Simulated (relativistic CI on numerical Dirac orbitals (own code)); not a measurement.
Radial Dirac CI calculation of Se I.

Command:

```sh
python run_levels.py task.json out
```

Input:

```
atom Se  Z=34  charge=0  electrons=34
nucleus A=80  rms_radius_fm=4.1400
hamiltonian dirac-coulomb  breit=off  qed=on  c_scale=1
orbitals kli  potential=per-configuration
slater_scale 1
correlation none
mixing on
grid step=0.04 r_max=149
scf mixing=0.4 start=bare max_iterations=150 tolerance=2e-08 node_fill=0.05
configurations
  [Ar] 3d10 4s2 4p4
end
```

Output:

```
SCF 1: [Ar] 3d10 4s2 4p4
 iter      energy (Ha)   residual   last orbital (Ha)
    1     -2114.482846   1.02e+01    -36.30014
    2     -2332.080368   6.38e+00    -16.69177
    3     -2307.364142   5.44e+00     -0.50230
    4     -2312.199449   5.24e+00     -0.52984
    5     -2281.613540   6.22e+00     -0.78656
      4p3/2 not found; potential halved back
    7     -2422.751671   1.32e+00     -0.29016
    8     -2428.451600   1.46e-01     -0.42711
    9     -2428.547965   7.39e-02     -0.39151
   10     -2428.571978   9.26e-03     -0.37071
   11     -2428.572024   3.19e-03     -0.38151
   12     -2428.572457   3.30e-03     -0.37980
   13     -2428.572223   1.78e-04     -0.38051
   14     -2428.572216   2.19e-05     -0.38043
   15     -2428.572218   1.82e-06     -0.38043
   16     -2428.572218   4.47e-07     -0.38043
   17     -2428.572218   2.43e-09     -0.38043
orbital energies (Ha): 3s -8.0747  3p1/2 -5.9865  3p3/2 -5.7721  3d3/2 -2.1727  3d5/2 -2.1400  4s -0.7744  4p1/2 -0.3935  4p3/2 -0.3804
configuration averages (Ha): Dirac-Coulomb, Breit, QED
  4p4                          -2428.572218    0.000000    0.785905
levels: no., configuration, term, J, E (cm-1), weight
   1 4p4                    3P   2                0.0  0.99
   2 4p4                    3P   1             2014.8  1.00
   3 4p4                    3P   0             2657.9  0.99
   4 4p4                    1D   2            11781.7  0.99
   5 4p4                    1S   0            27762.1  0.99
lowest total energy -2427.815284 Ha
end: converged
```

Against the reference input this run has: Breit term off, grid step 0.04, start potential bare. The reference run ends at -2426.645626 Ha with Breit and QED terms.

With so few configurations and no correlation, terms lie too far apart (by 10 to 50 % or more near neutrality), their order can be wrong, and levels of other configurations are missing.
